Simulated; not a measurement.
Os, configuration [Xe] 4f14 5d6 6s2 (the NIST ground configuration). All-electron calculation, non-relativistic Kohn-Sham, PBE, spin-polarised, spherical densities, point nucleus; open shells are filled with parallel spins first (spin-orbit coupling, left out, can overturn this in heavy ions); relativity is left out, which matters for an element this heavy. Program: a radial shooting solver on a logarithmic mesh with Libxc functionals.

Radial electron density D(r) = 4 pi r^2 rho(r):

| r (bohr) | D(r) (e/bohr) | spin D(r) |
|---|---|---|
| 0.000662 | 1.567 | -0.00000121 |
| 0.0009044 | 2.818 | -0.00000219 |
| 0.001236 | 5.002 | -0.00000394 |
| 0.001675 | 8.594 | -0.00000692 |
| 0.002288 | 14.61 | -0.0000123 |
| 0.003125 | 24.02 | -0.0000220 |
| 0.00427 | 37.69 | -0.0000402 |
| 0.005787 | 55.07 | -0.0000756 |
| 0.007905 | 74.84 | -0.000154 |
| 0.0108 | 91.26 | -0.000323 |
| 0.01475 | 97.70 | -0.000634 |
| 0.02 | 93.28 | -0.000863 |
| 0.02732 | 89.36 | 0.000668 |
| 0.03732 | 103.4 | 0.0109 |
| 0.05099 | 129.4 | 0.0475 |
| 0.0691 | 133.0 | 0.130 |
| 0.0944 | 113.1 | 0.238 |
| 0.129 | 117.2 | 0.230 |
| 0.1762 | 122.1 | 0.0323 |
| 0.2388 | 83.02 | 0.0332 |
| 0.3262 | 71.81 | 0.447 |
| 0.4457 | 79.31 | 0.378 |
| 0.6088 | 45.81 | -0.0359 |
| 0.8318 | 21.40 | 0.903 |
| 1.127 | 15.36 | 2.53 |
| 1.54 | 8.495 | 2.69 |
| 2.104 | 3.498 | 1.52 |
| 2.874 | 1.538 | 0.496 |
| 3.895 | 0.6428 | 0.0690 |
| 5.322 | 0.1701 | -0.0133 |
| 7.27 | 0.02310 | -0.00579 |
| 9.932 | 0.001216 | -0.000518 |

D(r) has 4 maxima, at r = 0.0148, 0.0613, 0.159, 0.411 bohr, and minima at 0.0260, 0.106, 0.294 bohr, inside which lie 1.95, 11.48, 30.36 electrons.

Time and hardware: the calculation behind this took 0.21 s of wall time on one thread (processor not recorded).
